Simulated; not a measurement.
Species: Cf IV. Configuration: [Rn] 5f9 (the NIST ground configuration). All-electron calculation, Dirac Kohn-Sham, revPBE, spin-unpolarised, spherical densities, point nucleus; open shells fill j = l - 1/2 first. Program: a radial shooting solver on a logarithmic mesh with Libxc functionals.

Radial electron density D(r) = 4 pi r^2 rho(r):

```
   r/bohr * D(r) (the largest magnitude, 192, reaches the edge; | marks zero)
0.0009537 |        *
 0.001303 |            *
  0.00178 |                 *
 0.002432 |                        *
 0.003322 |                               *
 0.004538 |                                      *
   0.0062 |                                           *
  0.00847 |                                            *
  0.01157 |                                         *
  0.01581 |                                      *
   0.0216 |                                         *
   0.0295 |                                                  *
  0.04031 |                                                      *
  0.05507 |                                               *
  0.07523 |                                             *
   0.1028 |                                                     *
   0.1404 |                                             *
   0.1918 |                                  *
   0.2621 |                                       *
    0.358 |                           *
   0.4891 |              *
   0.6682 |            *
   0.9128 |       *
    1.247 |    *
    1.704 | *
    2.328 |*
     3.18 *
    4.344 *
    5.935 *
```

D(r) has 4 maxima, at r = 0.00776, 0.0384, 0.108, 0.262 bohr, and minima at 0.0165, 0.0673, 0.189 bohr, inside which lie 2.11, 10.79, 30.19 electrons.

Timing: the calculation behind this took 0.27 s of wall time on one thread (processor not recorded).
